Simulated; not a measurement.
Reaction (ligand exchange at the Si–N bond): `CO[SiH2]N[SiH2]Cl` + `BN[SiH2][SiH3]` → `BN([SiH2][SiH3])[SiH2]Cl` + `CO[SiH2]N`

Gas-phase electronic energies from the program, PBE0-D4/def2-TZVP geometries. CBS: MP2 limit from def2 TZ/QZ plus the TZ coupled-cluster correction, frozen cores. This one scheme is used for every species. Functionals use def2-TZVPP. One conformer a species, not always the lowest.

`CO[SiH2]N[SiH2]Cl`:

```xyz
14

C    -1.710    1.146   -0.761
O    -1.553    0.377    0.411
Si   -0.775   -1.061    0.454
N     0.866   -0.967   -0.086
Si    2.123   -0.031    0.599
Cl    2.295    1.833   -0.276
H    -2.217    0.576   -1.549
H    -2.319    2.017   -0.518
H    -0.743    1.491   -1.141
H    -1.427   -2.052   -0.444
H    -0.829   -1.455    1.877
H     1.052   -1.378   -0.990
H     1.802    0.188    2.025
H     3.434   -0.685    0.398
```

`BN[SiH2][SiH3]`:

Z-matrix (Å, degrees):
```
Si
N 1 1.751
Si 1 2.344 2 111.0
H 1 1.490 2 109.6 3 120.2
H 1 1.483 2 107.1 3 -121.4
B 2 1.399 1 126.8 3 114.5
H 2 1.011 1 116.5 3 -63.9
H 3 1.488 1 110.6 2 -63.2
H 3 1.488 1 110.5 2 176.0
H 3 1.490 1 109.9 2 56.4
H 6 1.198 2 119.0 1 1.3
H 6 1.198 2 119.6 1 -178.7
```

`BN([SiH2][SiH3])[SiH2]Cl`:

Cartesian coordinates in Å:
```
B 1.750 -0.857 0.280
N 0.350 -0.856 0.095
Si -0.625 0.298 1.017
Si -0.371 2.466 0.174
Si -0.403 -1.924 -1.045
Cl -1.317 -0.814 -2.516
H 2.234 -0.103 1.078
H 2.440 -1.604 -0.352
H -2.042 -0.143 0.895
H -0.225 0.224 2.446
H -1.146 3.423 1.008
H 1.066 2.850 0.206
H -0.860 2.529 -1.228
H -1.475 -2.706 -0.390
H 0.623 -2.782 -1.669
```

`CO[SiH2]N`:

Cartesian coordinates in Å:
```
C -0.867 0.887 1.206
O -0.039 -0.247 1.139
Si 0.285 -1.029 -0.271
N 1.102 -0.130 -1.469
H -0.428 1.737 0.671
H -1.861 0.688 0.784
H -0.990 1.165 2.254
H -0.998 -1.440 -0.905
H 1.124 -2.168 0.161
H 0.613 0.371 -2.191
H 2.059 0.166 -1.379
```

| level | ΔE (kJ/mol) |
| --- | --- |
| ωB97X-V | 17.9 |
| B2PLYP | 21.0 |
| CCSD/def2-TZVPP | 18.1 |
| MP2/def2-QZVPP | 14.0 |

Question: What does CCSD(T)/CBS give? (Estimate.)

Answer: the program gave: +16.0 kJ/mol. The listed levels differ from it by 1.9, 5.0, 2.1, -2.0 kJ/mol.

Largest T1 diagnostic among the species: 0.013.

The D4 term adds −6.4 kJ/mol with B3LYP and −3.4 kJ/mol with PBE0; it sums over pairs of atoms, weighted by their polarisabilities, and B3LYP, whose exchange is more repulsive, gets the larger term. In def2-TZVPP, CCSD(T) changes the Hartree–Fock value by −7.9 kJ/mol (the triples alone add −1.3 kJ/mol) and MP2 changes it by −10.2 kJ/mol.

B3LYP here is the variant with VWN-RPA as its local correlation; programs differ in this.

CCSD(T)/CBS has its own doubt, a few kJ/mol and more with outer-core shells, so smaller differences from it don't rank the levels.

Wall-clock times of runs on species here (11 to 15 atoms): PBE0-D4/def2-TZVPP single point (4 runs), 2.5 to 6.5 s each on 2 to 4 threads, plus one NVIDIA H100 GPU for 2 of the runs; wB97X-V/def2-TZVPP single point (4 runs), 6.5 to 9.5 s each on 2 to 4 threads, plus one NVIDIA H100 GPU for 2 of the runs; MP2/def2-QZVPP single point (3 runs), 7 to 17 s each on 2 to 4 threads, plus one NVIDIA H100 GPU for 2 of the runs; CCSD(T)/def2-QZVPP single point, 20 s on one NVIDIA H100 GPU, with 2 threads; PBE0-D4/def2-TZVP relaxation (4 runs), 24 s to 2 min each on 2 to 4 threads, plus one NVIDIA H100 GPU for 3 of the runs; PBE0-D4/def2-TZVP vibrational analysis, 2 min on 4 threads. They ran on AMD EPYC 7R13 or Arm Neoverse V2. The hosts and some GPUs were shared, so the times are rough. The program was a development build.
